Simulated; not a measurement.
`C=NB(O)F` + NH₃ → `C=NB(N)O` + H–F  (ligand exchange at a B–F bond)

Program: an electronic-structure code. Geometries: PBE0-D4/def2-TZVP. ΔE: electronic, gas phase. CCSD(T)/CBS is the MP2 limit (def2-TZVPP, def2-QZVPP) plus CCSD(T) − MP2 in def2-TZVPP, frozen cores. This one scheme is used for every species. DFT in def2-TZVPP. Each species was taken in one conformer, which may not be the lowest.

```
          level  ΔE (kcal/mol)
      revPBE-D4           11.0
   CAM-B3LYP-D4           12.7
        ωB97M-V           12.3
         B2PLYP           12.8
   MP2/def2-SVP           13.4
  HF/def2-TZVPP           15.1
 MP2/def2-TZVPP           10.6
CCSD/def2-TZVPP           12.0
```

Q: What does CCSD(T)/CBS give? (An estimate is asked.)

A: the program gave: +10.9 kcal/mol. The listed levels differ from it by 0.1, 1.8, 1.4, 1.9, 2.5, 4.2, -0.3, 1.1 kcal/mol.

Largest T1 diagnostic among the species: 0.013.

At CCSD(T), def2-SVP lies +3.1 kcal/mol from the extrapolated value and def2-TZVPP +0.8 kcal/mol. The D4 term adds −1.2 kcal/mol with B3LYP and −0.6 kcal/mol with PBE0; it sums over pairs of atoms, weighted by their polarisabilities, and B3LYP, whose exchange is more repulsive, gets the larger term. Leaving LDA and LC-ωPBE aside and taking each functional with its dispersion term where it has one, the values, not all of them listed here, spread over 3.7 kcal/mol, from revPBE-D4 to B97M-V. LDA lies −1.5 kcal/mol from PBE without D4.

B3LYP here is the variant with VWN-RPA as its local correlation; programs differ in this.

CCSD(T)/CBS has its own doubt, a few kJ/mol and more with outer-core shells, so smaller differences from it don't rank the levels.

Wall-clock times of runs on species here (2 to 10 atoms): revPBE-D4/def2-TZVPP single point (4 runs), 0.15 to 2 s each; B3LYP-D4/def2-TZVPP single point (4 runs), 0.25 to 3.7 s each; wB97M-V/def2-TZVPP single point (4 runs), 0.55 to 10 s each; PBE0-D4/def2-TZVP vibrational analysis (4 runs), 1.2 s to 1.9 min each. They ran on 2 threads of various AMD EPYC and Arm Neoverse processors (where recorded). Some hosts were shared, and the program was a development build.
